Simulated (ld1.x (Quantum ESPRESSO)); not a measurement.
Plane-wave convergence, TM semilocal potential for berkelium

ld1.x (Quantum ESPRESSO) 7.5 input, shortened:

```
&input
   title='Bk', zed=97., rel=1, dft='PBE', iswitch=3,
   config='[Rn] 5f9 6d0 7s1 7p0'
 /
 &inputp
   pseudotype=1, tm=.true., lloc=3,
   nlcc=.true., new_core_ps=.true., rcore=1.05
 /
4
6S  1  0   2.00   0.00  2.00  2.00  0.0
6P  2  1   6.00   0.00  2.25  2.25  0.0
6D  3  2   0.00   0.00  3.85  3.85  0.0
5F  4  3   9.00   0.00  1.25  1.25  0.0
 &test
   configts(1)='5f9 6s2 6p6 6d0 7s1 7p0'
 /
```

Occupied shells without a wave of their own: 7s. They enter only through the test configuration that unscreens the potential, and ld1.x also counts them in the model core charge.

The pseudo-atom Hamiltonian at the reference potential is diagonalised in spherical Bessel functions j_l(qr) that vanish at 20 bohr, with q² up to the cutoff. All-electron valence levels (Ry): 6s -4.4851, 7s -0.6795, 6p -2.2264, 7p -0.3755, 6d -0.4810, 5f -0.7417.

**Question.** How do the lowest levels (Ry) of each channel move with the cutoff, and are there ghosts?

**Answer.**

| cutoff (Ry) | s #1 | s #2 | s #3 | p #1 | p #2 | d #1 | f #1 | f #2 | Σ f·Δε (mRy) |
| --- | --- | --- | --- | --- | --- | --- | --- | --- | --- |
| 8 | -4.3325 | -0.7533 | -0.2319 | -2.1912 | -0.3736 | -0.4737 | -0.0761 | 0.0164 | 6522.7 |
| 12 | -4.3991 | -0.7565 | -0.2335 | -2.2112 | -0.3799 | -0.4808 | -0.0766 | 0.0152 | 6262.0 |
| 21 | -4.4762 | -0.7658 | -0.2354 | -2.2229 | -0.3805 | -0.4810 | -0.0774 | 0.0130 | 6021.1 |
| 30 | -4.4778 | -0.7688 | -0.2363 | -2.2260 | -0.3810 | -0.4810 | -0.0788 | 0.0093 | 5984.2 |
| 45 | -4.4845 | -0.7691 | -0.2364 | -2.2264 | -0.3810 | -0.4810 | -0.0908 | -0.0238 | 5859.7 |
| 55 | -4.4848 | -0.7695 | -0.2365 | -2.2264 | -0.3810 | -0.4810 | -0.1748 | -0.0635 | 5102.7 |
| 70 | -4.4850 | -0.7695 | -0.2365 | -2.2264 | -0.3810 | -0.4810 | -0.4168 | -0.0714 | 2923.6 |
| 100 | -4.4850 | -0.7696 | -0.2365 | -2.2264 | -0.3810 | -0.4810 | -0.6873 | -0.0732 | 489.3 |
| 120 | -4.4851 | -0.7696 | -0.2365 | -2.2264 | -0.3810 | -0.4810 | -0.7291 | -0.0733 | 113.4 |
| 180 | -4.4851 | -0.7696 | -0.2365 | -2.2264 | -0.3810 | -0.4810 | -0.7416 | -0.0734 | 0.7 |
| 230 | -4.4851 | -0.7696 | -0.2365 | -2.2264 | -0.3810 | -0.4810 | -0.7416 | -0.0734 | 0.4 |
| 400 | -4.4851 | -0.7696 | -0.2365 | -2.2264 | -0.3810 | -0.4810 | -0.7417 | -0.0734 | 0.0 |

Result: no extra level below or beside the all-electron valence levels (s, p, d, f tested); the semilocal form is local in each channel, so this says nothing of the separable form that plane-wave codes build from it; 10 mRy is reached at 160 Ry and 1 mRy at 180 Ry.

The potential misses its own reference levels by up to 1.2 eV, so it is not fit for use. ld1.x takes every shell without a wave as core, so the model core holds the 7s electrons as well and exchange and correlation see them twice. This cancels in the reference configuration, but the file is broken for other ones, and its errors say nothing about a proper core correction. 1 of 7 tests not solved or not reliable.

Timing: the calculation behind this took 2.7 s (wall time) on one thread (processor not recorded).
